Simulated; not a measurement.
Total energies of trans-NiH2(CO)2 (C2H2NiO2) from the program at PBE-D4/def2-TZVP, gas phase (1 Eh = 27.2114 eV = 2625.5 kJ/mol). The reference geometry is relaxed at PBE-D4/def2-SVP.

```
atom   x (Å)   y (Å)   z (Å)
 Ni1   0.009  -0.002   0.000
  H2  -0.019   1.242  -0.856
  C3   0.274   0.985   1.425
  O4   0.442   1.634   2.362
  H5   0.038  -1.246   0.855
  C6  -0.275  -0.985  -1.425
  O7  -0.468  -1.629  -2.361
```

```csv
state,geometry,energy (Eh)
charge 0 singlet,reference,-1735.84802
charge 1 doublet,reference,-1735.48192
charge 0 triplet,relaxed at PBE-D4/def2-SVP,-1735.79710
free Ni atom (triplet),–,-1508.03861
free H atom (doublet),–,-0.49962
free C atom (triplet),–,-37.79597
free O atom (triplet),–,-75.00967
```

(1) Work out the vertical ionisation energy to the doublet.

(2) Which of the charge 0 states is lowest, and how far above it are the others?

(3) What is the binding energy per atom against free atoms?

(1) E(charge 1 doublet) − E(charge 0 singlet) = -1735.48192 − (-1735.84802) = 0.36610 Eh = 9.96 eV. For comparison, −ε of the highest occupied level is 6.23 eV at this level, 3.73 eV less.

(2) The singlet. triplet: -1735.79710 − (-1735.84802) = 0.05092 Eh = 133.7 kJ/mol.

(3) Atoms: 1 × (-1508.03861) + 2 × (-0.49962) + 2 × (-37.79597) + 2 × (-75.00967) = -1734.64913 Eh. Binding: -1734.64913 − (-1735.84802) = 1.19889 Eh = 32.62 eV, or 4.66 eV for each of 7 atoms (no zero-point energy, no counterpoise term).

At PBE-D4/def2-TZVP the gap within one spin of the charge 1 doublet nearly closes, so an electron or hole may be smeared out by delocalisation error.

Timing: 3 timed runs behind this (PBE-D4/def2-TZVP single point; inputs of 7 atoms) took 3.8 to 6.5 s of wall time each, on 2 threads of Intel Xeon Platinum 8375C. Launch command: `dft run in.yaml --threads 2 --pin off --events-out ev --progress --plain --max-ram 4352MiB`. The hosts were shared with other jobs. The program was a development build.
